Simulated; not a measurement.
Ionisation ladder of plutonium, from Pu46+ to Pu67+. Each ion is in the ground configuration listed by NIST, and IE = E(next ion) - E(this ion). Calculated with a radial shooting solver on a logarithmic mesh with Libxc functionals: scalar-relativistic Kohn-Sham, SCAN, spin-polarised, spherical densities, finite nucleus; open shells are filled with parallel spins first (spin-orbit coupling, left out, can overturn this in heavy ions); meta-GGA in the generalised Kohn-Sham scheme; Fermi nuclear charge, rms radius 5.8948 fm.

| species | configuration | E (hartree) | IE, Delta-SCF (eV) | -e(HOMO) (eV) | HOMO | <r> HOMO (bohr) | IE, NIST (eV) | kind | error (eV) |
|---|---|---|---|---|---|---|---|---|---|
| Pu46+ | [Kr] 4d10 4f2 | -28192.6703 | 2313.7 | 2276.4 | 4f up | 0.290 | 2310 | theory | +3.7 |
| Pu47+ | [Kr] 4d10 4f1 | -28107.6424 | 2390.6 | 2352.9 | 4f up | 0.287 | 2390 | theory | +0.6 |
| Pu48+ | [Kr] 4d10 | -28019.7909 | 2804.1 | 2770.7 | 4d | 0.309 | 2774 | theory | +30.1 |
| Pu49+ | [Kr] 4d9 | -27916.7415 | 2875.9 | 2842.3 | 4d down | 0.307 | 2844 | theory | +31.9 |
| Pu50+ | [Kr] 4d8 | -27811.0554 | 2947.9 | 2914.2 | 4d down | 0.305 | 2918 | theory | +29.9 |
| Pu51+ | [Kr] 4d7 | -27702.7237 | 3019.9 | 2986.2 | 4d down | 0.304 | 2997 | theory | +22.9 |
| Pu52+ | [Kr] 4d6 | -27591.7437 | 3092.1 | 3058.4 | 4d down | 0.302 | 3072 | theory | +20.1 |
| Pu53+ | [Kr] 4d5 | -27478.1102 | 3190.4 | 3155.4 | 4d up | 0.300 | 3146 | theory | +44.4 |
| Pu54+ | [Kr] 4d4 | -27360.8650 | 3265.3 | 3230.2 | 4d up | 0.298 | 3290 | theory | -24.7 |
| Pu55+ | [Kr] 4d3 | -27240.8669 | 3340.4 | 3305.2 | 4d up | 0.297 | 3366 | theory | -25.6 |
| Pu56+ | [Kr] 4d2 | -27118.1078 | 3415.5 | 3380.4 | 4d up | 0.295 | 3449 | theory | -33.5 |
| Pu57+ | [Kr] 4d1 | -26992.5890 | 3491.0 | 3455.7 | 4d up | 0.294 | 3527 | theory | -36.0 |
| Pu58+ | [Kr] | -26864.2955 | 3933.7 | 3900.1 | 4p | 0.295 | 3836 | theory | +97.7 |
| Pu59+ | [Ar] 3d10 4s2 4p5 | -26719.7330 | 4006.9 | 3973.7 | 4p down | 0.294 | 3911 | theory | +95.9 |
| Pu60+ | [Ar] 3d10 4s2 4p4 | -26572.4808 | 4078.3 | 4046.2 | 4p down | 0.293 | 3993 | theory | +85.3 |
| Pu61+ | [Ar] 3d10 4s2 4p3 | -26422.6062 | 4179.1 | 4144.8 | 4p up | 0.292 | 4068 | theory | +111.1 |
| Pu62+ | [Ar] 3d10 4s2 4p2 | -26269.0277 | 4253.7 | 4219.7 | 4p up | 0.291 | 4496 | theory | -242.3 |
| Pu63+ | [Ar] 3d10 4s2 4p1 | -26112.7060 | 4326.5 | 4293.5 | 4p up | 0.290 | 4585 | theory | -258.5 |
| Pu64+ | [Ar] 3d10 4s2 | -25953.7117 | 4824.7 | 4795.2 | 4s | 0.276 | 4807 | theory | +17.7 |
| Pu65+ | [Ar] 3d10 4s1 | -25776.4061 | 4912.3 | 4882.6 | 4s up | 0.276 | 4890 | theory | +22.3 |
| Pu66+ | [Ar] 3d10 | -25595.8826 | 7923.1 | 7842.8 | 3d | 0.130 | 7830 | theory | +93.1 |
| Pu67+ | [Ar] 3d9 | -25304.7154 | 8095.0 | 8014.5 | 3d down | 0.129 | 7990 | theory | +105.0 |

Reference values: NIST Atomic Spectra Database (exp. = measured, semi-emp. = semi-empirical, theory = theoretical value adopted there). The ionisation energy per charge of the ion left behind rises most, in proportion, at Pu66+ ([Ar] 3d10), from 74.429 to 118.25 eV. Open shells are spherical and high-spin; term and fine-structure splittings are not resolved. Spin-orbit splitting is averaged out at the scalar-relativistic level.

Run times: 23 timed runs behind this took 0.15 to 1.6 s of wall time each (median 0.19 s), on one thread (processor not recorded).
